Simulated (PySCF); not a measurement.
PySCF was given this input:
```python
from pyscf import gto, scf, dft, solvent

mol = gto.Mole()
mol.atom = '''
    O    -1.39533831    0.32117289   -0.19706307
    Si   -0.01730480   -0.24458562    0.23401455
    O     1.42562172    0.10685195   -0.21246239
'''
mol.basis = 'def2-svp'
mol.charge = -1
mol.spin = 1
mol.verbose = 4
mol.build()

mf = dft.UKS(mol)
mf.xc = 'pbe'
mf = mf.PCM()
mf.with_solvent.method = 'IEF-PCM'
mf.with_solvent.eps = 46.826
mf.kernel()
```

**Question.** Estimate the nuclear repulsion energy that PySCF with PBE/def2-SVP, IEF-PCM(dimethylsulfoxide) returns for this input.

**Answer.** 88.4076 Eh

**Question.** Estimate the number of basis functions that PBE/def2-SVP, IEF-PCM(dimethylsulfoxide) returns for this input.

**Answer.** 46

Neither value depends on the functional, the solvent or the SCF state: the first follows from the nuclear charges and positions, the second from the elements and the basis set.
